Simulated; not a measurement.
Exchange energies: the exact (Fock) value of the Kohn-Sham orbitals and density-functional approximations, in hartree. Species: Cr [Ar] 3d5 4s1; K4+ [Ne] 3s2 3p3. Calculated with a radial shooting solver on a logarithmic mesh with Libxc functionals: non-relativistic Kohn-Sham, r2SCAN, spin-polarised, spherical densities, point nucleus; meta-GGA in the generalised Kohn-Sham scheme. Every spin shell is full or empty, so the densities are truly spherical. Functionals are evaluated on that one density, not self-consistently.

| functional | Cr | K4+ |
|---|---|---|
| exact | -47.6742 | -31.1579 |
| LDA | -44.596 | -28.744 |
| B88 | -47.822 | -31.144 |
| PBE | -47.579 | -30.976 |
| WC | -47.206 | -30.667 |
| SOGGA | -46.357 | -30.075 |
| G96 | -47.904 | -31.182 |
| EV93 | -48.052 | -31.483 |
| TPSS | -47.841 | -31.204 |
| SCAN | -47.910 | -31.238 |

Of two timed runs behind this, the shorter took 0.18 s of wall time and the longer 0.23 s, on one thread (processor not recorded).
